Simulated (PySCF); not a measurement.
Substituent chemical shifts

Parent skeleton `[SiH3:1][CH2:2][O:3][CH:4]1[CH2:5][SiH2:6][CH2:7]1`; one hydrogen on atom 4 is replaced by X. Hydrogens on one atom are averaged.

- GIAO PBE0/pcSseg-1 shieldings
- GFN2-xTB geometry
- code: PySCF
- relativity neglected, one averaged value for each set of equivalent atoms, single conformer, no solvent

Scale: 29Si (σref 349.16) and 13C (σref 186.93) and 1H (σref 31.72) vs TMS; 17O (σref 336.08) against H2O (reference shieldings calculated alike).

Parent (X = H): Si1 -73.5, C2 56.4, O3 72.9, C4 80.1, C5/C7 20.1, Si6 -58.9, H(Si1) 3.90, H(C2) 3.33, H(C5)/H(C7) 1.76 ppm. Effects are Δδ = δ(X) − δ(H), positive for deshielding.

Task: Order these by the shift of H(Si1), most shielded first.
A. X = N=CH2
B. X = CH2F
C. X = OSiH3

Result: B (-0.03 ppm), C (+0.10 ppm), A (+0.25 ppm).

Task: Order these by the shift of C5/C7, most shielded first.
A. X = CHO
B. X = OSiH3
C. X = CHF2
D. X = N=CH2

Result: C (-2.5 ppm), A (+1.7 ppm), B (+5.6 ppm), D (+9.0 ppm).

Task: Order these by the shift of H(C2), most shielded first.
A. X = CHO
B. X = N=CH2
C. X = CHF2

Result: A (+0.07 ppm), C (+0.20 ppm), B (+0.41 ppm).

Experimental scales use liquid or dissolved standards, which lie at an offset from isolated H2O (liquid H2O: subtract about 36 ppm).

Cost: 6 timed runs behind this (PBE0/pcSseg-1 NMR shielding; inputs of 19 to 23 atoms) took 43 s to 2.2 min of wall time each (median 1.9 min), on one thread of Arm Neoverse N1 or Arm Neoverse V1. The hosts were shared with other jobs, which can slow a run.
